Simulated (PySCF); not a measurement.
Level of theory: PySCF with M06-2X/def2-TZVP // B3LYP-D3(BJ)/def2-TZVP.

```python
import json, numpy as np
from pyscf import gto, dft
from fastk import lowrank_exchange
atoms = """
B     -1.669746    -0.184004    -0.117153
B     -0.485355     0.992860    -0.038084
O      0.853728     0.857738     0.056927
C      1.491459    -0.412414     0.106862
H     -2.232953    -0.585324     0.858985
H     -2.090028    -0.593712    -1.159557
H     -0.868541     2.137279    -0.069533
H      0.765034    -1.229546     0.057769
H      2.181434    -0.494465    -0.733532
H      2.054970    -0.488413     1.037318
"""
def scf(charge, spin, dm0=None):
    mol = gto.M(atom=atoms, basis='def2-tzvp', ecp={}, charge=charge, spin=spin, verbose=4, max_memory=5040)
    mf = dft.KS(mol, xc='m062x').density_fit(auxbasis="def2-universal-jkfit")
    mf.grids.level = 4
    mf.conv_tol = 1e-8
    mf.max_cycle = 60
    mf.kernel(dm0)
    if not mf.converged:
        mf = mf.newton().run(mf.mo_coeff, mf.mo_occ).undo_soscf()
    return mf
mf = scf(0, 0)
lowrank_exchange(mf)  # same exchange matrices as the stock routine, built faster for response steps
e, occ = np.ravel(mf.mo_energy), np.ravel(mf.mo_occ)
ev = 27.211386245988
occupied, empty = np.sort(e[occ > 0]) * ev, np.sort(e[occ == 0]) * ev
print("highest occupied levels (eV):", np.round(occupied[-6:], 3))
print("lowest empty levels (eV):", np.round(empty[:6], 3))
res = dict(converged=bool(mf.converged), energy=mf.e_tot, dispersion=float(mf.get_dispersion()) if mf.do_disp() else 0.0, nlc=bool(mf.do_nlc()), nao=mf.mol.nao, cycles=mf.cycles,
           occupied=occupied[-8:].tolist(), empty=empty[:8].tolist(), dipole=mf.dip_moment().tolist(), s2=float(mf.spin_square()[0]),
           mulliken=mf.mulliken_pop(verbose=3)[1].tolist(), meta_lowdin=mf.mulliken_meta(verbose=3)[1].tolist())
mf.grids = dft.gen_grid.Grids(mf.mol).set(level=2).build()  # coarser grid for the response steps
for singlet, n in ((True, 6), (False, 3)):
    td = mf.TDA(); td.singlet = singlet; td.nstates = n; td.conv_tol = 1e-4; td.kernel(); td.analyze(verbose=3)
    res["singlets" if singlet else "triplets"] = dict(e=(td.e * ev).tolist(), converged=np.ravel(td.converged).tolist(), f=td.oscillator_strength().tolist() if singlet else None)
dm = mf.make_rdm1()
res["vertical"] = []
for charge, spin in [(1, 1)]:
    ion = scf(charge, spin, np.array([dm / 2, dm / 2]) if dm.ndim == 2 else dm.sum(0))
    res["vertical"].append(dict(charge=charge, spin=spin, energy=ion.e_tot, converged=bool(ion.converged), s2=float(ion.spin_square()[0]), homo=float(np.ravel(ion.mo_energy)[np.ravel(ion.mo_occ) > 0].max() * ev)))
json.dump(res, open("result.json", "w"))
```

Output (fastk is a local helper that only speeds up exchange builds; the second block of atomic charges is the meta-Löwdin one):

```
nuclear repulsion = 100.137526551471
number of shells = 68
number of NR pGTOs = 232
number of NR cGTOs = 160
basis = def2-tzvp
ecp = {}

******** <class 'pyscf.df.df_jk.DFRKS'> ********
method = DFRKS
initial guess = minao
damping factor = 0
level_shift factor = 0
DIIS = <class 'pyscf.scf.diis.CDIIS'>
diis_start_cycle = 1
diis_space = 8
diis_damp = 0
SCF conv_tol = 1e-08
SCF conv_tol_grad = None
SCF max_cycles = 60
direct_scf = False
XC library pyscf.dft.libxc version 7.1.2
    S. Lehtola, C. Steigemann, M. J. T. Oliveira, and M. A. L. Marques,  SoftwareX 7, 1–5 (2018)
XC functionals = m062x
    Y. Zhao and D. G. Truhlar,  Theor. Chem. Acc. 120, 215 (2008)
    Y. Zhao and D. G. Truhlar,  Theor. Chem. Acc. 120, 215 (2008)
radial grids:
    Treutler-Ahlrichs [JCP 102, 346 (1995); DOI:10.1063/1.469408] (M4) radial grids

becke partition: Becke, JCP 88, 2547 (1988); DOI:10.1063/1.454033
grids dens level: 4
symmetrized grids: False
small_rho_cutoff = 0
Initial guess from minao.
tot grids = 207328
******** <class 'pyscf.df.df.DF'> ********
auxbasis = def2-universal-jkfit
init E= -166.849463334297
  HOMO = -0.304646269178921  LUMO = -0.11151212790201  gap/eV = 5.25545
cycle= 1 E= -166.557102409854  delta_E= 0.292  |g|= 0.507  |ddm|= 2.09
  HOMO = -0.280217378627157  LUMO = -0.036958422528599  gap/eV = 6.61941
cycle= 2 E= -166.536696396503  delta_E= 0.0204  |g|= 0.651  |ddm|= 0.64
  HOMO = -0.325569019855738  LUMO = -0.0325574975989262  gap/eV = 7.97325
cycle= 3 E= -166.608683549987  delta_E= -0.072  |g|= 0.0451  |ddm|= 0.372
  HOMO = -0.333051877656263  LUMO = -0.0358338004949275  gap/eV = 8.08772
cycle= 4 E= -166.609117106423  delta_E= -0.000434  |g|= 0.0142  |ddm|= 0.0439
  HOMO = -0.331105084826191  LUMO = -0.0347495223198138  gap/eV = 8.06425
cycle= 5 E= -166.609165628842  delta_E= -4.85e-05  |g|= 0.00415  |ddm|= 0.0126
  HOMO = -0.331142850816022  LUMO = -0.0347111405634202  gap/eV = 8.06632
cycle= 6 E= -166.609169924992  delta_E= -4.3e-06  |g|= 0.000716  |ddm|= 0.00347
  HOMO = -0.331255704573664  LUMO = -0.0347603670508008  gap/eV = 8.06805
cycle= 7 E= -166.609170122071  delta_E= -1.97e-07  |g|= 0.0002  |ddm|= 0.00113
  HOMO = -0.331219421773582  LUMO = -0.0347450901467496  gap/eV = 8.06748
cycle= 8 E= -166.609170142489  delta_E= -2.04e-08  |g|= 5.73e-05  |ddm|= 0.00024
  HOMO = -0.331228381907266  LUMO = -0.0347480984284658  gap/eV = 8.06764
cycle= 9 E= -166.609170145926  delta_E= -3.44e-09  |g|= 1.66e-05  |ddm|= 0.000135
  HOMO = -0.331225715253829  LUMO = -0.0347476320162734  gap/eV = 8.06758
Extra cycle  E= -166.609170146303  delta_E= -3.77e-10  |g|= 9.04e-06  |ddm|= 3.2e-05
converged SCF energy = -166.609170146303
highest occupied levels (eV): [-14.715 -12.505 -11.604 -11.286 -10.576  -9.013]
lowest empty levels (eV): [-0.946  0.755  1.995  2.599  2.877  3.451]
Dipole moment(X, Y, Z, Debye):  0.71347, -1.48236,  0.05616
 ** Mulliken atomic charges  **
charge of    0B =     -0.17615
charge of    1B =      0.15959
charge of    2O =     -0.24311
charge of    3C =     -0.21353
charge of    4H =      0.03406
charge of    5H =      0.03408
charge of    6H =      0.00614
charge of    7H =      0.11219
charge of    8H =      0.14337
charge of    9H =      0.14337
 ** Mulliken atomic charges  **
charge of    0B =     -0.09395
charge of    1B =      0.14115
charge of    2O =     -0.35156
charge of    3C =     -0.10304
charge of    4H =      0.02707
charge of    5H =      0.02708
charge of    6H =      0.00866
charge of    7H =      0.09872
charge of    8H =      0.12295
charge of    9H =      0.12294
tot grids = 77064

******** <class 'pyscf.tdscf.rks.TDA'> for <class 'pyscf.df.df_jk.DFRKS'> ********
nstates = 6 singlet
deg_eia_thresh = 1.000e-03
wfnsym = None
conv_tol = 0.0001
eigh lindep = 1e-12
eigh level_shift = 0
eigh max_cycle = 100

Excitation energies (eV)
[4.25192614 5.6676641  5.72860429 7.16852632 7.82674064 8.10734214]

** Singlet excitation energies and oscillator strengths **
Excited State   1:      4.25193 eV    291.60 nm  f=0.0097
Excited State   2:      5.66766 eV    218.76 nm  f=0.0000
Excited State   3:      5.72860 eV    216.43 nm  f=0.0027
Excited State   4:      7.16853 eV    172.96 nm  f=0.0000
Excited State   5:      7.82674 eV    158.41 nm  f=0.0014
Excited State   6:      8.10734 eV    152.93 nm  f=0.0343

******** <class 'pyscf.tdscf.rks.TDA'> for <class 'pyscf.df.df_jk.DFRKS'> ********
nstates = 3 triplet
deg_eia_thresh = 1.000e-03
wfnsym = None
conv_tol = 0.0001
eigh lindep = 1e-12
eigh level_shift = 0
eigh max_cycle = 100

Excitation energies (eV)
[3.56511646 5.11167598 5.22018608]

** Triplet excitation energies and oscillator strengths **
Excited State   1:      3.56512 eV    347.77 nm  f=0.0000
Excited State   2:      5.11168 eV    242.55 nm  f=0.0000
Excited State   3:      5.22019 eV    237.51 nm  f=0.0000

nuclear repulsion = 100.137526551471
number of shells = 68
number of NR pGTOs = 232
number of NR cGTOs = 160
basis = def2-tzvp
ecp = {}

******** <class 'pyscf.df.df_jk.DFUKS'> ********
method = DFUKS
initial guess = minao
damping factor = 0
level_shift factor = 0
DIIS = <class 'pyscf.scf.diis.CDIIS'>
diis_start_cycle = 1
diis_space = 8
diis_damp = 0
SCF conv_tol = 1e-08
SCF conv_tol_grad = None
SCF max_cycles = 60
direct_scf = False
number electrons alpha = 15  beta = 14
XC library pyscf.dft.libxc version 7.1.2
    S. Lehtola, C. Steigemann, M. J. T. Oliveira, and M. A. L. Marques,  SoftwareX 7, 1–5 (2018)
XC functionals = m062x
    Y. Zhao and D. G. Truhlar,  Theor. Chem. Acc. 120, 215 (2008)
    Y. Zhao and D. G. Truhlar,  Theor. Chem. Acc. 120, 215 (2008)
radial grids:
    Treutler-Ahlrichs [JCP 102, 346 (1995); DOI:10.1063/1.469408] (M4) radial grids

becke partition: Becke, JCP 88, 2547 (1988); DOI:10.1063/1.454033
grids dens level: 4
symmetrized grids: False
small_rho_cutoff = 0
tot grids = 207328
******** <class 'pyscf.df.df.DF'> ********
auxbasis = def2-universal-jkfit
init E= -166.609170146303
  alpha nocc = 15  HOMO = -0.33122708464272  LUMO = -0.034748154570714
  beta  nocc = 14  HOMO = -0.3886526682289  LUMO = -0.331227084642727

WARN: HOMO -0.33122708464272 >= LUMO -0.331227084642727

cycle= 1 E= -166.191013569348  delta_E= 0.418  |g|= 0.228  |ddm|= 0.488
  alpha nocc = 15  HOMO = -0.639938352742064  LUMO = -0.323243907696565
  beta  nocc = 14  HOMO = -0.63784735290702  LUMO = -0.505624715517481
  HOMO = -0.637847352907  LUMO = -0.505624715517  gap/eV = 3.59796
cycle= 2 E= -166.220871487116  delta_E= -0.0299  |g|= 0.142  |ddm|= 0.389
  alpha nocc = 15  HOMO = -0.619336050008488  LUMO = -0.27096033537719
  beta  nocc = 14  HOMO = -0.615822121757059  LUMO = -0.433603547557588
  HOMO = -0.615822121757  LUMO = -0.433603547558  gap/eV = 4.95842
cycle= 3 E= -166.232170639128  delta_E= -0.0113  |g|= 0.0199  |ddm|= 0.114
  alpha nocc = 15  HOMO = -0.618588964303319  LUMO = -0.264042921239039
  beta  nocc = 14  HOMO = -0.614703623611919  LUMO = -0.42526656026206
  HOMO = -0.614703623612  LUMO = -0.425266560262  gap/eV = 5.15485
cycle= 4 E= -166.232331498691  delta_E= -0.000161  |g|= 0.015  |ddm|= 0.0222
  alpha nocc = 15  HOMO = -0.617608273682662  LUMO = -0.264814973823643
  beta  nocc = 14  HOMO = -0.613503972795349  LUMO = -0.424531372152526
  HOMO = -0.613503972795  LUMO = -0.424531372153  gap/eV = 5.14221
cycle= 5 E= -166.232432766502  delta_E= -0.000101  |g|= 0.0075  |ddm|= 0.0109
  alpha nocc = 15  HOMO = -0.618823124597824  LUMO = -0.264457117439665
  beta  nocc = 14  HOMO = -0.614443626416709  LUMO = -0.424173272599113
  HOMO = -0.614443626417  LUMO = -0.424173272599  gap/eV = 5.17752
cycle= 6 E= -166.232466532843  delta_E= -3.38e-05  |g|= 0.00229  |ddm|= 0.0054
  alpha nocc = 15  HOMO = -0.618895467879541  LUMO = -0.264394304785974
  beta  nocc = 14  HOMO = -0.614286071626819  LUMO = -0.42404086879538
  HOMO = -0.614286071627  LUMO = -0.424040868795  gap/eV = 5.17684
cycle= 7 E= -166.232478199869  delta_E= -1.17e-05  |g|= 0.00165  |ddm|= 0.00412
  alpha nocc = 15  HOMO = -0.619498947199172  LUMO = -0.264239012552679
  beta  nocc = 14  HOMO = -0.614620367717407  LUMO = -0.423957388593536
  HOMO = -0.614620367717  LUMO = -0.423957388594  gap/eV = 5.18820
cycle= 8 E= -166.23248419565  delta_E= -6e-06  |g|= 0.000699  |ddm|= 0.00344
  alpha nocc = 15  HOMO = -0.619768939523886  LUMO = -0.264099698919392
  beta  nocc = 14  HOMO = -0.614689244050256  LUMO = -0.423885032137228
  HOMO = -0.61468924405  LUMO = -0.423885032137  gap/eV = 5.19205
cycle= 9 E= -166.232486031295  delta_E= -1.84e-06  |g|= 0.00023  |ddm|= 0.00261
  alpha nocc = 15  HOMO = -0.619849112505527  LUMO = -0.264051435846088
  beta  nocc = 14  HOMO = -0.614712083683213  LUMO = -0.423865157060877
  HOMO = -0.614712083683  LUMO = -0.423865157061  gap/eV = 5.19321
cycle= 10 E= -166.232486197615  delta_E= -1.66e-07  |g|= 5.97e-05  |ddm|= 0.000826
  alpha nocc = 15  HOMO = -0.619864303099565  LUMO = -0.264036685926513
  beta  nocc = 14  HOMO = -0.61471912629931  LUMO = -0.423853679493202
  HOMO = -0.614719126299  LUMO = -0.423853679493  gap/eV = 5.19371
cycle= 11 E= -166.232486207988  delta_E= -1.04e-08  |g|= 1.83e-05  |ddm|= 0.000185
  alpha nocc = 15  HOMO = -0.619866752646371  LUMO = -0.264037127491147
  beta  nocc = 14  HOMO = -0.614722580146714  LUMO = -0.423852787136394
  HOMO = -0.614722580147  LUMO = -0.423852787136  gap/eV = 5.19383
cycle= 12 E= -166.232486209134  delta_E= -1.15e-09  |g|= 7.06e-06  |ddm|= 5.07e-05
  alpha nocc = 15  HOMO = -0.619867136779466  LUMO = -0.264037038746888
  beta  nocc = 14  HOMO = -0.614723934943904  LUMO = -0.423853038456389
  HOMO = -0.614723934944  LUMO = -0.423853038456  gap/eV = 5.19386
Extra cycle  E= -166.232486209266  delta_E= -1.32e-10  |g|= 4.32e-06  |ddm|= 1.14e-05
converged SCF energy = -166.232486209266  <S^2> = 0.75542978  2S+1 = 2.0054224
```

Cost: very roughly 10 core-minutes.
